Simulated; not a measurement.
An input meant for W(CtBu)Me3 (C8H18W) (charge 0, singlet).

```yaml
crystal:
  periodic: [true, true, true]
  atoms:
    - {symbol: W, position_ang: [-0.005495, -0.000726, -1.679052]}
    - {symbol: C, position_ang: [0.001086, 0.001264, 0.089259]}
    - {symbol: C, position_ang: [0.001362, -0.000664, 1.581567]}
    - {symbol: C, position_ang: [0.617474, 1.322310, 2.092121]}
    - {symbol: C, position_ang: [-1.453183, -0.129661, 2.089775]}
    - {symbol: C, position_ang: [0.839494, -1.196981, 2.088468]}
    - {symbol: H, position_ang: [1.660344, 1.436854, 1.733818]}
    - {symbol: H, position_ang: [0.627142, 1.342943, 3.202765]}
    - {symbol: H, position_ang: [0.033917, 2.194186, 1.733879]}
    - {symbol: H, position_ang: [-1.477635, -0.133382, 3.200384]}
    - {symbol: H, position_ang: [-1.915769, -1.070497, 1.729359]}
    - {symbol: H, position_ang: [-2.073484, 0.716626, 1.731856]}
    - {symbol: H, position_ang: [1.886095, -1.126701, 1.729676]}
    - {symbol: H, position_ang: [0.416968, -2.156488, 1.728048]}
    - {symbol: H, position_ang: [0.853327, -1.218578, 3.199052]}
    - {symbol: C, position_ang: [2.062839, -0.002879, -2.132831]}
    - {symbol: H, position_ang: [2.209028, -0.021003, -3.240036]}
    - {symbol: H, position_ang: [2.583995, -0.879402, -1.689535]}
    - {symbol: H, position_ang: [2.558639, 0.905663, -1.724383]}
    - {symbol: C, position_ang: [-1.030913, 1.797808, -2.123280]}
    - {symbol: H, position_ang: [-1.119535, 1.921848, -3.229814]}
    - {symbol: H, position_ang: [-0.487877, 2.676829, -1.710305]}
    - {symbol: H, position_ang: [-2.050498, 1.813155, -1.679637]}
    - {symbol: C, position_ang: [-1.042389, -1.793698, -2.118477]}
    - {symbol: H, position_ang: [-2.058723, -1.808422, -1.667641]}
    - {symbol: H, position_ang: [-0.497315, -2.673994, -1.710545]}
    - {symbol: H, position_ang: [-1.138915, -1.916439, -3.224502]}
basis:
  gaussian: {orbitals: def2-mTZVPP}
hamiltonian: {xc: {name: HF}}
correlation: {method: mp2}
scf: {omitted_lower_state_checks: [starts]}
```

```sh
$ dft run in.yaml --threads 4 --pin off --events-out ev --progress --plain --max-ram 6963MiB
```

Output, abridged:

```
Error: YAML parse error: error: line 2 column 3: crystal: missing field `lattice` (a structure is typed as `lattice` and `atoms`, a molecule's as `atoms` in Å alone, or read from a run's directory, `checkpoint`)
 --> <input>:2:3
1 | crystal:
2 |   periodic: [true, true, true]
3 |   atoms:
4 |     - {symbol: W, position_ang: [-0.005495, -0.000726, -1.679052]}
```

What is wrong with this run?

The species is marked periodic without a cell. The input was rejected before any iteration.

The run behind this (27 atoms in its input) lasted 0.05 s of wall time on 4 threads of Arm Neoverse V2. The host was shared, so the time is rough. The program was a development build.
